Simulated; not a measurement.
A nucleus of charge 85.9 with 84 electrons, 84 electrons, occupied as [Hg] 6p4. Calculated with a radial shooting solver on a logarithmic mesh with Libxc functionals: scalar-relativistic Kohn-Sham, r2SCAN, spin-polarised, spherical densities, finite nucleus; open shells are filled with parallel spins first (spin-orbit coupling, left out, can overturn this in heavy ions); meta-GGA in the generalised Kohn-Sham scheme; Fermi nuclear charge, rms radius 5.6915 fm.

Normalised radial functions P(r) = r R(r), r in bohr:

r	5d down	6p up
0.001067	0.0000	0.0015
0.00167	0.0001	0.0031
0.002614	0.0002	0.0064
0.004091	0.0007	0.0130
0.006404	0.0022	0.0257
0.01002	0.0071	0.0484
0.01569	0.0217	0.0829
0.02455	0.0612	0.1197
0.03874	0.1539	0.1206
0.06064	0.3045	0.0253
0.09491	0.4044	-0.1406
0.1485	0.1724	-0.1344
0.2325	-0.4078	0.1648
0.3639	-0.4949	0.1796
0.5696	0.4102	-0.3010
0.8915	1.1029	-0.2332
1.395	0.7565	0.5017
2.184	0.2107	0.7657
3.446	0.0200	0.3586
5.393	0.0004	0.0518

5d down: eigenvalue -65.186 eV, 2 radial nodes at r = 0.172, 0.481 bohr, <r> = 1.07 bohr, 90 % of the charge inside 1.59 bohr. 6p up: eigenvalue -24.983 eV, 4 radial nodes at r = 0.0651, 0.186, 0.436, 1.04 bohr, <r> = 2.25 bohr, 90 % of the charge inside 3.24 bohr.

Timing: the calculation behind this took 0.16 s of wall time on one thread (processor not recorded).
